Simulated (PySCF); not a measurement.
**AlAt and its ions**

PBE0; PySCF, scalar-relativistic core potentials, basis sets Al def2-SVPD, At def2-SVPD with ECP60. Neutral (UKS): singlet (closed shell), Re = 2.651 Å, ωe = 288 cm⁻¹, De = 3.65 eV, HOMO -6.67 eV, LUMO -2.00 eV.

AlAt⁺ (UKS): doublet (σ ↑), Re = 2.503 Å, ωe = 336 cm⁻¹. The energies at the minima are -504.77145 hartree for AlAt and -504.45782 for AlAt⁺.

Work out the adiabatic ionisation energy, without and with harmonic zero-point energies (1 hartree = 27.2114 eV, 1 eV = 8065.5 cm⁻¹), and the change of the bond length.

At PBE0: 0.31363 hartree = 8.534 eV between the minima; the zero-point term (336.0 − 288.0)/2 cm⁻¹ = +0.003 eV makes it 8.537 eV. Re changes by -14.8 pm against the neutral. Minus the HOMO energy is 6.67 eV, -1.86 eV from the value between the minima; self-interaction puts the Kohn–Sham level too high, less so with exact exchange. The electron leaves a σ orbital, and the shorter bond of the ion fits an antibonding orbital, or a change in how ionic the bond is.

AlAt⁻ (UKS): doublet (π ↑), Re = 2.908 Å, ωe = 182 cm⁻¹. The energies at the minima are -504.77145 hartree for AlAt and -504.79144 for AlAt⁻.

Work out the adiabatic electron affinity, without and with harmonic zero-point energies (1 hartree = 27.2114 eV, 1 eV = 8065.5 cm⁻¹), and the change of the bond length.

At PBE0: 0.01999 hartree = 0.544 eV between the minima; the zero-point term (288.0 − 182.0)/2 cm⁻¹ = +0.007 eV makes it 0.551 eV. Re changes by +25.7 pm against the neutral. The electron enters a π orbital, and the longer bond of the ion fits an antibonding orbital, or a change in how ionic the bond is.

Spin–orbit coupling is left out, which matters for elements this heavy, above all for dissociation energies. The highest Kohn–Sham level is positive in this anion. Much of that is self-interaction error, but it also means that the finite basis helps to hold the extra electron. States were picked by a PBE0 search and need not be the measured ground states.
